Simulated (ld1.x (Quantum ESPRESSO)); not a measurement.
## PBE RRKJ dataset for H (Z = 1), scalar-relativistic all-electron reference.

The input file (ld1.x (Quantum ESPRESSO) 7.5):

```
&input
   title='H', zed=1., rel=1, dft='PBE', iswitch=3,
   config='1s1',
   nld=1, rlderiv=1.30, eminld=-2.0, emaxld=5.0, deld=0.02
 /
 &inputp
   pseudotype=2, tm=.false., rho0=0.001, lloc=-2, rcloc=0.95,
   nlcc=.false.,
   file_pseudopw='H.UPF', file_wfcaegen='ae.wfc', file_wfcncgen='nc.wfc', file_beta='beta', file_chi='chi'
 /
1
1S  1  0   1.00   0.00  1.20  1.20  0.0
 &test
   configts(1)='1s1'
 /
```

Command:

```bash
ld1.x < H.in > H.out
```

Resulting log (shortened: banner, matrices, multipoles, cross overlaps and the repeated all-electron block are left out):

```
Program LD1 v.7.5
     --------------------------- All-electron run ----------------------------

     H
     scalar relativistic calculation

     atomic number is  1.00
     dft =PBE   lsd =0 sic =0 latt =0  beta=0.20 tr2=1.0E-14
     Exchange-correlation= PBE
                           (   1   4   3   4   0   0   0)
     mesh = 929 r(mesh) =  99.48432 a.u. xmin = -7.00 dx = 0.01250
     1 Ry =  13.60569312 eV, c = 137.03599908

     n l     nl                  e(Ry)          e(Ha)          e(eV)
     1 0     1S 1( 1.00)        -0.4772        -0.2386        -6.4927

     final scf error:  1.6E-15 reached in  21 iterations

     Etot =      -0.917879 Ry,      -0.458940 Ha,     -12.488386 eV

     Ekin =       0.894520 Ry,       0.447260 Ha,      12.170568 eV
     Encl =      -1.889285 Ry,      -0.944642 Ha,     -25.705025 eV
     Eh   =       0.579625 Ry,       0.289813 Ha,       7.886206 eV
     Exc  =      -0.502741 Ry,      -0.251370 Ha,      -6.840135 eV

     normalization and overlap integrals

     s(1S/1S) =  1.000000  <r> =   1.6358  <r2> =    3.6635  r(max) =   1.0253

     ------------------------ End of All-electron run ------------------------

     --------------------- Generating NC pseudopotential ---------------------

      Generating local potential from pseudized AE potential:
      Matching radius rcloc =   0.9500
      Enforcing V''(0)=0 (lloc=-2)

      Local pseudo, rcloc= 0.951 Estimated cut-off energy=    31.77 Ry

      Wfc   1S  rcut= 1.191  Estimated cut-off energy=       31.71 Ry
      Using 4 Bessel functions for this wfc, rho(0) = 0.001
      This function has    0 nodes for 0 < r <    1.191

     ------------------- End of pseudopotential generation -------------------

     Computing logarithmic derivative in   1.29210
     Message from routine run_pseudo:
     Warning: convergence not achieved
     Computing logarithmic derivative in   1.29210
     Computing the partial wave expansion
     R is outside the sphere for l=    0 j= 0.00

     ---------------------- Testing the pseudopotential ----------------------

     H
     scalar relativistic calculation

     atomic number is  1.00   valence charge is  1.00
     dft =PBE   lsd =0 sic =0 latt =0  beta=0.20 tr2=1.0E-14
     mesh = 929 r(mesh) =  99.48432 xmin = -7.00 dx = 0.01250

     n l     nl             e AE (Ry)        e PS (Ry)    De AE-PS (Ry)
     1 0     1S   1( 1.00)       -0.47721       -0.47721        0.00000

     eps = 3.5E-10  iter =201

     Etot =      -0.917879 Ry,      -0.458940 Ha,     -12.488386 eV
     Etotps =    -0.912586 Ry,      -0.456293 Ha,     -12.416367 eV

     Ekin =       1.147329 Ry,       0.573665 Ha,      15.610207 eV
     Encl =      -1.559413 Ry,      -0.779706 Ha,     -21.216893 eV
     Ehrt =       0.573000 Ry,       0.286500 Ha,       7.796058 eV
     Ecxc =      -0.506068 Ry,      -0.253034 Ha,      -6.885408 eV
     Epseu=      -0.567434 Ry,      -0.283717 Ha,      -7.720331 eV

     ---------------------- End of pseudopotential test ----------------------
```

Generation and configuration tests took about 0.78 s on one core of a shared server CPU.
